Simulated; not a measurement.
ReO3(CH3) (CH3O3Re). Charge 0, multiplicity 3. Geometry PBE0-D4/def2-SVP, that of the neutral singlet; atoms count from 1.

Cartesian coordinates in Å:
```
Re -0.690 0.231 -0.680
O -0.552 -0.941 -1.900
O -2.181 0.166 0.127
O -0.305 1.792 -1.223
C 0.744 -0.250 0.734
H 0.545 -1.260 1.122
H 0.699 0.481 1.556
H 1.739 -0.220 0.264
```

In the def2 sets Re takes a core potential; there is no spin–orbit coupling. At PBE0-D4/def2-TZVP a singlet of charge 0 lies 4.14 eV below the triplet at the same geometry.

(1) Estimate the Mulliken populations from the PBE0/def2-TZVP orbitals of the program.

(2) Where does the spin sit?

(3) And the Mayer bond orders between bonded heavy atoms (over 0.3)?

## Answers

(1) 
```json
{"atom": "Re1", "charge (e)": "1.27", "spin (α − β)": "0.55", "d electrons": "4.63"}
{"atom": "O2", "charge (e)": "-0.35", "spin (α − β)": "0.74", "d electrons": "–"}
{"atom": "O3", "charge (e)": "-0.47", "spin (α − β)": "-0.03", "d electrons": "–"}
{"atom": "O4", "charge (e)": "-0.35", "spin (α − β)": "0.74", "d electrons": "–"}
{"atom": "C5", "charge (e)": "-0.62", "spin (α − β)": "-0.04", "d electrons": "–"}
{"atom": "H6", "charge (e)": "0.17", "spin (α − β)": "0.02", "d electrons": "–"}
{"atom": "H7", "charge (e)": "0.17", "spin (α − β)": "0.02", "d electrons": "–"}
{"atom": "H8", "charge (e)": "0.17", "spin (α − β)": "0.00", "d electrons": "–"}
```
Mulliken values and Mayer orders depend strongly on the basis.

(2) Summed by element: Re 0.55, O 1.45, C -0.04, H 0.04, of 2 unpaired in all. Largest on single atoms: O2 0.74, O4 0.74, Re1 0.55.

(3) Re1–O2 1.52 (1.70 Å); Re1–O3 1.95 (1.70 Å); Re1–O4 1.53 (1.70 Å); Re1–C5 0.99 (2.07 Å).
